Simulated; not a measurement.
All-electron atom: Po3+ in [Hg] 6p1.

Method: scalar-relativistic Kohn-Sham, r2SCAN, spin-polarised, spherical densities, finite nucleus; open shells are filled with parallel spins first (spin-orbit coupling, left out, can overturn this in heavy ions); meta-GGA in the generalised Kohn-Sham scheme; Fermi nuclear charge, rms radius 5.5628 fm; computed with a radial shooting solver on a logarithmic mesh with Libxc functionals.

Energy parts (hartree):
| part | energy |
|---|---|
| total | -22186.1728 |
| kinetic | 25237.6801 |
| electron-nucleus | -55421.9014 |
| Hartree | 8400.5496 |
| exchange-correlation | -402.5011 |

Orbitals (lengths in bohr, moments of r in powers of bohr):
orbital  occ.  eigenvalue (hartree)   <1/r>
1s up       1             -3430.652   105.2
1s down     1             -3430.651   105.2
2s up       1             -621.2350   24.75
2s down     1             -621.2350   24.75
2p up       3             -530.1317   21.54
2p down     3             -530.1311   21.54
3s up       1             -152.0526   9.177
3s down     1             -152.0522   9.177
3p up       3             -126.0081   8.250
3p down     3             -126.0076   8.250
3d up       5             -100.1602   7.716
3d down     5             -100.1597   7.716
4s up       1             -36.46386   3.956
4s down     1             -36.46277   3.956
4p up       3             -27.89675   3.548
4p down     3             -27.89564   3.548
4d up       5             -18.16869   3.193
4d down     5             -18.16741   3.193
4f up       7              -7.50998   2.813
4f down     7              -7.50849   2.813
5s up       1              -7.50463   1.685
5s down     1              -7.50113   1.684
5p up       3              -5.06832   1.451
5p down     3              -5.06609   1.450
5d up       5              -2.31798   1.125
5d down     5              -2.31213   1.129
5f up       0              -0.40531  0.4079
6s up       1              -1.63775  0.6633
6s down     1              -1.59122  0.6753
6p up       1              -1.12178  0.5397
6p down     0              -1.05977  0.5478
6d up       0              -0.57423  0.3803
7s up       0              -0.56848  0.3110

The highest occupied level is 6p up at -30.525 eV. For comparison, the ionisation energy in NIST's Atomic Spectra Database is 36 eV (theoretical). In exact Kohn-Sham theory the highest level is minus the ionisation energy, but local and semilocal functionals leave it too shallow, through self-interaction and a potential that decays too fast; potentials with the right tail come closer. The electron density at the nucleus is 3.487e+06 e/bohr^3 (large components only). Spin moment in Bohr magnetons: 1.

Cost: the run behind this took 0.39 s (wall time) on one thread (processor not recorded).
